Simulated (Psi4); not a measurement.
C$_{4}$H$_{12}$N (SMILES CC[NH2+]CC), charge +1, singlet, at a GFN2-xTB geometry. Base run: PBE0/def2-SV(P) (Psi4).

Geometry (Å):
```xyz
17

C      2.3212     0.4815     0.3170
C      0.9676    -0.1732     0.5185
N      0.0885     0.0875    -0.6571
C     -1.2549    -0.5637    -0.6095
C     -2.1539     0.0856     0.4257
H      2.8284     0.0849    -0.5596
H      2.9501     0.2827     1.1797
H      2.2300     1.5604     0.2164
H      1.0758    -1.2536     0.6280
H      0.4823     0.2237     1.4100
H     -0.0438     1.1042    -0.7417
H      0.5907    -0.2244    -1.4975
H     -1.7068    -0.4737    -1.5993
H     -1.1122    -1.6226    -0.3881
H     -3.1446    -0.3545     0.3587
H     -1.7944    -0.0739     1.4377
H     -2.2547     1.1534     0.2452
```
Charge +1, spin multiplicity 1.
All else is at Psi4's defaults (density fitting).
Base energy -213.71857 Eh.

Each row names what was changed in the base input (with any setting that the change needs).

```tsv
change	ΔE vs base (kcal/mol)	<S^2>	SCF cycles
base	0.000	0.000	8
charge = 2; multiplicity = 2	?	?	13
charge = 3; multiplicity = 1	925.6	0.000	15
charge = 2; multiplicity = 4	620.7	3.756	16
reference = unrestricted	0.000	0.000	8
charge = 1; multiplicity = 5	466.9	6.006	27
charge = 1; multiplicity = 3	?	?	15
charge = 0; multiplicity = 2	-54.65	0.751	11
```

### Question
What belongs in the gaps?

### Answer

- charge = 2; multiplicity = 2, ΔE vs base (kcal/mol): 388.6
- charge = 2; multiplicity = 2, <S^2>: 0.752
- charge = 1; multiplicity = 3, ΔE vs base (kcal/mol): 221.2
- charge = 1; multiplicity = 3, <S^2>: 2.003

Open shells are given as the SCF converged; they aren't shown to be the lowest states, and a large step between rows can be another state.

All states are at the same geometry, so the differences are vertical. Another spin state of an ion may lie lower. Anions depend strongly on diffuse functions, and one that lies above the neutral species isn't bound at this level. A row whose <S^2> is well above S(S+1) is a mixture of spin states.
